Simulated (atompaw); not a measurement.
**Pseudopotential generation for O (Z = 8): PAW (atompaw), PBE, non-relativistic.**

Input for atompaw 4.2.0.5:

```
O 8
GGA-PBE loggrid 1500 logderivrange -6 5 276
2 2 0 0 0 0
2 1 2.5
0 0 0
c
v
v
1
0.90 0.75 0.90 0.70
y
-3.05
n
y
-2.1
n
custom rrkj vanderbiltortho besselshape
2 -0.5 troulliermartins
0.90
0.85
0.90
0.90
PWSCFOUT
UPFDX 0.0125d0 UPFXMIN -7.d0 UPFZMESH 8.d0
END
```

Command:

```bash
atompaw < O.input > O.log
```

Resulting log (summary file):

```
Completed calculations for O (AE)

 Exchange-correlation type: GGA, Perdew-Burke-Ernzerhof

 Radial integration grid is logarithmic
 r0 =   9.4606701E-04 h =   7.5685361E-03   n =      1500 rmax =   8.0000000E+01

 Non-relativistic calculation

 AEatom converged in  19 iterations
   nz     =   8.00
   delta  =       5.281220563909E-17

 All Electron Orbital energies:
  n  l      occupancy      energy
  1  0      2.0000000E+00 -4.0026345E+01
  2  0      2.0000000E+00 -3.5731828E+00
  2  1      2.5000000E+00 -2.4595651E+00

 Total energy
   Total                    :     -147.62032748135624

 ---
 Completed calculations for O (SC)

 Exchange-correlation type: GGA, Perdew-Burke-Ernzerhof

 Radial integration grid is logarithmic
 r0 =   9.4606701E-04 h =   7.5685361E-03   n =      1500 rmax =   8.0000000E+01

 Non-relativistic calculation

 SCatom converged in   1 iterations
   nz     =   8.00
   delta  =       1.124788680864E-19

 Valence Electron Orbital energies:
  n  l      occupancy      energy
   2  0      2.0000000E+00 -3.5731828E+00
   2  1      2.5000000E+00 -2.4595651E+00

 Total energy
   Total                    :     -147.62032748157236
   Valence                  :      -38.86175510994706

 PAW parameters:
       lmax =            1
         rc =   0.90521799010107307
        irc =          908
   rc_shape =   0.75470181393825841
    rc_vloc =   0.90521799010107307
    rc_core =   0.69962102656007619
   Vloc: Norm-conserving Troullier-Martins with l= 2;e=  -5.0000E-01
   Projector type: RRKJ pseudization + Vanderbilt ortho.
   Bessel compensation charge shape zeroed at   7.5470E-01

 Number of basis functions     4
 No.   n  nodes  l      Energy         Cp coeff         Occ
  1    2    1    0   -0.3573183E+01 -0.4490163E+03  0.2000000E+01
  2  999    2    0   -0.3050000E+01 -0.4401837E+03  0.0000000E+00
  3    2    0    1   -0.2459565E+01  0.1094217E+05  0.2500000E+01
  4  999    1    1   -0.2100000E+01  0.8068556E+04  0.0000000E+00

 Eigenvalues of overlap operator (in the basis of projectors):
    1        2.37506188E-01
    2        1.30767546E+00
    3        3.73382790E+04
    4        3.75042019E+05

 Orbital leakage outside PAW augmentation regions
   orb  is_core?  %out_of_sphere
   1 0    T           0.02
   2 0    F          58.25
   2 1    F          54.00

 Summary of PAW energies
   Total valence energy     :    -38.86175490085857
   Smooth energy            :     59.85504316231490
   One center               :    -98.71679806317347
   Smooth kinetic           :     17.48300548444813
   Vloc energy              :     -0.25907493414628
   Smooth exch-corr         :     -5.40151678395447
   One-center xc            :     -9.72103640074012
```

The run took about 0.22 s on one core of a shared server CPU.
